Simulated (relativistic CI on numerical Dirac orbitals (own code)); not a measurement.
## Inner-shell lines of Pt64+

Computed by Dirac-Coulomb-Breit CI, orbitals from a KLI potential per configuration, model QED, unscaled Slater integrals (own radial code, finite nucleus).

Configuration list (outside the closed core 1s2 2p6): 2s2.3s2.3p2, 2s.3s2.3p3, 2s.3s2.3p2.4p, 2s.3s.3p3.4p, 2s2.3s.3p3, 2s.3s.3p4. Levels of other configurations are missing.

The table holds the strongest lines. The upper levels have an inner-shell vacancy. Auger decay, open to those above the ionisation limit, is not computed, and radiative decays to configurations outside the model are missing too. Absolute energies can be off by a few tenths of a per cent, so close lines can change order. LS names give the leading component, which can be well under half, for lower levels too. Brackets number the levels in order of energy.

```
 E (eV)                      Upper                  Lower   A (s⁻¹)  gA (s⁻¹)
11535.2      2s.3s2.3p3 5S°_2 [18]   2s2.3s2.3p2 3P_2 [6]  2.31e+14  1.15e+15
11542.0      2s.3s2.3p3 3P°_2 [16]   2s2.3s2.3p2 1D_2 [3]  3.56e+14  1.78e+15
11543.9      2s.3s2.3p3 3S°_1 [19]   2s2.3s2.3p2 3P_2 [6]  4.98e+14  1.49e+15
11544.0        2s.3s.3p4 3D_3 [34]  2s2.3s.3p3 3P°_2 [14]  4.65e+14  3.26e+15
11548.8      2s.3s2.3p3 3D°_3 [20]   2s2.3s2.3p2 3P_2 [6]  4.78e+14  3.34e+15
11549.0      2s.3s2.3p3 1P°_1 [17]   2s2.3s2.3p2 1D_2 [3]  6.24e+14  1.87e+15
11549.7        2s.3s.3p4 3P_2 [25]   2s2.3s.3p3 3D°_3 [9]  4.91e+14  2.45e+15
11550.9        2s.3s.3p4 5P_3 [24]   2s2.3s.3p3 5S°_2 [8]  3.84e+14  2.68e+15
11552.5      2s.3s2.3p3 3P°_2 [16]   2s2.3s2.3p2 3P_1 [2]  3.60e+14  1.80e+15
11556.3      2s.3s2.3p3 1D°_2 [21]   2s2.3s2.3p2 3P_2 [6]  2.61e+14  1.31e+15
11989.5        2s.3s.3p4 5P_3 [24]   2s2.3s.3p3 3P°_2 [4]  1.87e+14  1.31e+15
12007.0        2s.3s.3p4 3D_1 [27]   2s2.3s.3p3 3D°_1 [5]  8.41e+14  2.52e+15
12009.3      2s.3s2.3p3 3D°_3 [20]   2s2.3s2.3p2 1D_2 [3]  1.67e+14  1.17e+15
12010.3      2s.3s2.3p3 1P°_1 [17]   2s2.3s2.3p2 3P_0 [1]  6.32e+14  1.89e+15
12013.2        2s.3s.3p4 3P_2 [25]   2s2.3s.3p3 3P°_2 [4]  8.14e+14  4.07e+15
12014.9      2s.3s2.3p3 3S°_1 [19]   2s2.3s2.3p2 3P_1 [2]  7.84e+14  2.35e+15
12016.1        2s.3s.3p4 3D_3 [34]   2s2.3s.3p3 3D°_3 [9]  4.58e+14  3.20e+15
12016.9      2s.3s2.3p3 1D°_2 [21]   2s2.3s2.3p2 1D_2 [3]  8.16e+14  4.08e+15
12025.3      2s.3s2.3p3 3P°_2 [30]   2s2.3s2.3p2 3P_2 [6]  4.95e+14  2.48e+15
12030.7      2s.3s2.3p3 3P°_1 [23]   2s2.3s2.3p2 1D_2 [3]  4.03e+14  1.21e+15
12031.8      2s.3s2.3p3 1P°_1 [31]   2s2.3s2.3p2 3P_2 [6]  7.84e+14  2.35e+15
12035.6        2s.3s.3p4 3D_2 [35]   2s2.3s.3p3 3D°_3 [9]  6.53e+14  3.27e+15
12035.7        2s.3s.3p4 3S_1 [26]   2s2.3s.3p3 3P°_2 [4]  4.10e+14  1.23e+15
15016.8     2s.3s.3p3.4p 3D_3 [55]   2s2.3s.3p3 3P°_2 [4]  1.71e+14  1.20e+15
15039.3     2s.3s.3p3.4p 3D_2 [75]   2s2.3s.3p3 3D°_1 [5]  1.51e+14  7.53e+14
15040.3   2s.3s2.3p2.4p 3D°_3 [50]   2s2.3s2.3p2 1D_2 [3]  1.81e+14  1.27e+15
15057.8   2s.3s2.3p2.4p 3D°_3 [91]   2s2.3s2.3p2 3P_2 [6]  1.87e+14  1.31e+15
15212.2     2s.3s.3p3.4p 5P_3 [78]   2s2.3s.3p3 3P°_2 [4]  1.64e+14  1.15e+15
15216.1     2s.3s.3p3.4p 3P_1 [79]   2s2.3s.3p3 3P°_2 [4]  2.58e+14  7.75e+14
15229.1   2s.3s2.3p2.4p 3D°_1 [45]   2s2.3s2.3p2 3P_0 [1]  2.81e+14  8.44e+14
15234.2   2s.3s2.3p2.4p 3D°_2 [60]   2s2.3s2.3p2 3P_1 [2]  2.38e+14  1.19e+15
15234.9   2s.3s2.3p2.4p 1F°_3 [66]   2s2.3s2.3p2 1D_2 [3]  2.73e+14  1.91e+15
15243.3  2s.3s2.3p2.4p 3P°_2 [109]   2s2.3s2.3p2 3P_2 [6]  2.23e+14  1.11e+15
15244.8  2s.3s2.3p2.4p 3D°_3 [112]   2s2.3s2.3p2 3P_2 [6]  1.97e+14  1.38e+15
15244.9   2s.3s2.3p2.4p 1D°_2 [71]   2s2.3s2.3p2 1D_2 [3]  1.77e+14  8.86e+14
```

The calculation behind this took 0.62 s (wall time) on one thread (processor not recorded).
